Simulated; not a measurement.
The numbers below are computed, except where a source is named.
Np+, configuration [Rn] 5f4 6d1 7s1. Code: a radial shooting solver on a logarithmic mesh with Libxc functionals. Model: scalar-relativistic Kohn-Sham, r2SCAN, spin-polarised, spherical densities, finite nucleus; open shells are filled with parallel spins first (spin-orbit coupling, left out, can overturn this in heavy ions); meta-GGA in the generalised Kohn-Sham scheme; Fermi nuclear charge, rms radius 5.7436 fm.

Unscreened Slater integrals over Kohn-Sham orbitals (hartree). They are taken over the spin-up orbitals.

F0(6d,6d): 0.31603
F2(6d,6d): 0.16492
F4(6d,6d): 0.10875
F0(6d,7s): 0.27116
G2(6d,7s): 0.10529
F0(6d,5f): 0.39094
F2(6d,5f): 0.13085
F4(6d,5f): 0.070676
G1(6d,5f): 0.084227
G3(6d,5f): 0.060748
G5(6d,5f): 0.045102
F0(6d,6p): 0.37616
F2(6d,6p): 0.17081
G1(6d,6p): 0.18045
G3(6d,6p): 0.11255
F0(7s,7s): 0.24685
F0(7s,5f): 0.30838
G3(7s,5f): 0.022239
F0(7s,6p): 0.30011
G1(7s,6p): 0.030740
F0(5f,5f): 0.66209
F2(5f,5f): 0.32349
F4(5f,5f): 0.20900
F6(5f,5f): 0.15260
F0(5f,6p): 0.55782
F2(5f,6p): 0.25532
G2(5f,6p): 0.18166
G4(5f,6p): 0.13179
F0(6p,6p): 0.50713
F2(6p,6p): 0.27650

Derived for the open shells (J is the average intra-shell exchange parameter used in DFT+U). 5f: F4/F2 = 0.646, F6/F2 = 0.472, J = (286 F2 + 195 F4 + 250 F6)/6435 = 0.02664 hartree. 6d: Racah B = F2/49 - 5 F4/441 = 0.002133 hartree, C = 35 F4/441 = 0.008631 hartree, C/B = 4.05, F4/F2 = 0.659, J = (F2 + F4)/14 = 0.01955 hartree.

Cost: the calculation behind this needed 0.34 s (wall time) on one thread (processor not recorded).
